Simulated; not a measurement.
The numbers below are computed, except where a source is named.
Task: The mean radii <r> (bohr) of the occupied orbitals of an atom or ion are listed with their occupations. Code: a radial shooting solver on a logarithmic mesh with Libxc functionals. Model: Dirac Kohn-Sham, PBE, spin-unpolarised, spherical densities, point nucleus.

orbital  occ.      <r>
1s1/2       2  0.01431
2s1/2       2  0.05941
2p1/2       2  0.04832
2p3/2       4  0.05815
3s1/2       2   0.1539
3p1/2       2   0.1448
3p3/2       4   0.1621
3d3/2       4   0.1401
3d5/2       6   0.1452
4s1/2       2   0.3212
4p1/2       2   0.3180
4p3/2       4   0.3466
4d3/2       4   0.3369
4d5/2       6   0.3449
4f5/2       3   0.3181

Name the element and its charge. Open shells, if any, fill j = l - 1/2 first.

Result: Z = 89, actinium, charge +40: Ac40+ in [Kr] 4d10 4f3. The 1s radius gives Z: for a bare nucleus <r> = (2 gamma + 1)/(2Z) with gamma = sqrt(1 - (Z/c)^2), 0.01416 bohr for Z = 89, and screening makes it slightly larger (0.01431 here). The occupations add up to 49, and the charge is Z minus that.

Run time: the run behind this took 3.9 s of wall time on one thread (processor not recorded).
